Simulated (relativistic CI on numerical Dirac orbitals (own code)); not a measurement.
Level scheme of Cf VII

Computed by Dirac-Coulomb-Breit CI, orbitals from a KLI potential per configuration, model QED (radiative potential, 1s self-energy scaled to tabulated hydrogen-like ionisation energies), valence Slater integrals scaled by 0.7 (own radial code, finite nucleus).

CI space (outside the closed core [Rn]): 5f6.

The lowest level is 5f6 5D_0, with 45 % of that term; Hund's rules for 5f6 give 7F with J = 0, of which the calculation keeps J, while another term leads.

| No. | Configuration | Term | J | E (cm⁻¹) | % | Landé g | Lifetime (s) |
| --- | --- | --- | --- | --- | --- | --- | --- |
| 1 | 5f6 | 5D | 0 | 0.0 | 45 |  |  |
| 2 | 5f6 | 7F | 1 | 7331.4 | 48 | 1.498 | 4.61e-02 |
| 3 | 5f6 | 7F | 2 | 12907.8 | 65 | 1.457 | 7.40e-02 |
| 4 | 5f6 | 7F | 3 | 16874.9 | 70 | 1.429 | 1.93e-01 |
| 5 | 5f6 | 7F | 4 | 19831.8 | 67 | 1.410 | 5.19e-01 |
| 6 | 5f6 | 5G | 6 | 20660.4 | 27 | 1.222 |  |
| 7 | 5f6 | 7F | 0 | 20816.5 | 60 |  | 6.41e-03 |
| 8 | 5f6 | 7F | 5 | 21716.0 | 56 | 1.380 | 2.52e+00 |
| 9 | 5f6 | 5L | 6 | 27360.1 | 28 | 1.050 | 5.29e-02 |
| 10 | 5f6 | 7F | 1 | 27985.5 | 38 | 1.386 | 8.59e-03 |
| 11 | 5f6 | 3F | 2 | 30042.4 | 32 | 0.847 | 1.19e-02 |
| 12 | 5f6 | 3G | 3 | 31674.2 | 25 | 0.908 | 1.58e-02 |
| 13 | 5f6 | 3I | 5 | 33537.9 | 20 | 1.021 | 1.87e-02 |
| 14 | 5f6 | 5L | 7 | 33538.3 | 47 | 1.008 | 3.70e-02 |
| 15 | 5f6 | 5I | 4 | 33734.4 | 19 | 0.973 | 1.88e-02 |
| 16 | 5f6 | 5D | 2 | 33833.7 | 52 | 1.311 | 1.38e-02 |
| 17 | 5f6 | 5L | 6 | 37023.6 | 27 | 1.091 | 1.96e-02 |
| 18 | 5f6 | 5D | 3 | 37508.6 | 29 | 1.163 | 8.33e-02 |
| 19 | 5f6 | 5L | 8 | 37643.7 | 49 | 1.048 | 4.06e-01 |
| 20 | 5f6 | 3M | 10 | 38055.6 | 34 | 1.083 |  |
| 21 | 5f6 | 5G | 4 | 38320.6 | 27 | 1.097 | 6.59e-02 |
| 22 | 5f6 | 5G | 5 | 38519.3 | 15 | 1.074 | 2.90e-02 |
| 23 | 5f6 | 5G | 2 | 39501.8 | 35 | 1.085 | 1.10e-02 |
| 24 | 5f6 | 5L | 9 | 40161.0 | 52 | 1.090 | 1.41e+00 |
| 25 | 5f6 | 5D | 3 | 41469.1 | 27 | 1.175 | 8.20e-03 |
| 26 | 5f6 | 5D | 0 | 41511.9 | 63 |  | 6.98e-03 |
| 27 | 5f6 | 5H | 4 | 41787.9 | 26 | 0.968 | 5.15e-02 |
| 28 | 5f6 | 5H | 7 | 41960.6 | 29 | 1.119 | 4.01e-02 |
| 29 | 5f6 | 5I | 5 | 42562.3 | 29 | 1.058 | 3.85e-02 |
| 30 | 5f6 | 5K | 6 | 42566.1 | 27 | 1.070 | 1.90e-02 |
| 31 | 5f6 | 5G | 3 | 43334.9 | 28 | 0.968 | 7.82e-03 |
| 32 | 5f6 | 5G | 4 | 43621.9 | 26 | 1.027 | 1.31e-02 |
| 33 | 5f6 | 5K | 5 | 44001.3 | 35 | 1.007 | 1.22e-02 |
| 34 | 5f6 | 5F | 1 | 44454.1 | 50 | 0.522 | 4.88e-03 |
| 35 | 5f6 | 5I | 6 | 45163.8 | 25 | 1.067 | 3.75e-01 |
| 36 | 5f6 | 5K | 8 | 45253.9 | 23 | 1.046 | 8.41e-02 |
| 37 | 5f6 | 5K | 7 | 46565.4 | 29 | 1.079 | 1.03e-01 |
| 38 | 5f6 | 5G | 2 | 46574.5 | 55 | 0.678 | 8.04e-03 |
| 39 | 5f6 | 3F | 4 | 46867.4 | 31 | 1.162 | 8.45e-03 |
| 40 | 5f6 | 3I | 6 | 46949.4 | 20 | 1.072 | 1.72e-02 |
| 41 | 5f6 | 5I | 8 | 47164.6 | 45 | 1.152 | 9.35e-02 |
| 42 | 5f6 | 5P | 2 | 47611.7 | 22 | 1.162 | 2.69e-02 |
| 43 | 5f6 | 3O | 10 | 48143.6 | 44 | 1.038 | 3.06e-02 |
| 44 | 5f6 | 5H | 3 | 48301.3 | 30 | 0.954 | 1.31e-02 |
| 45 | 5f6 | 3H | 5 | 49049.6 | 33 | 1.066 | 1.60e-02 |

Energies count from the lowest computed level; lifetimes are radiative, by E1, M1, E2, M2 decay to levels of this space only; some are left blank where a channel outside the calculation adds to the decay or the decay crosses a small, uncertain gap.

The mean weight of the leading LS term, summed over parents, in these 45 levels is 37 %, and that of the leading jj configuration (from the same eigenvectors) 60 %, so jj coupling describes them better and the LS labels are nominal.

One configuration and one scale for all Slater integrals: terms of lower spin can come out thousands of cm⁻¹ low, and their order can be wrong.

LS names give the leading component of a level, which can be under half, so a name can repeat, a term be missing and a line seem to break the LS rules.

The run behind this took 0.22 s of wall time on one thread (processor not recorded).
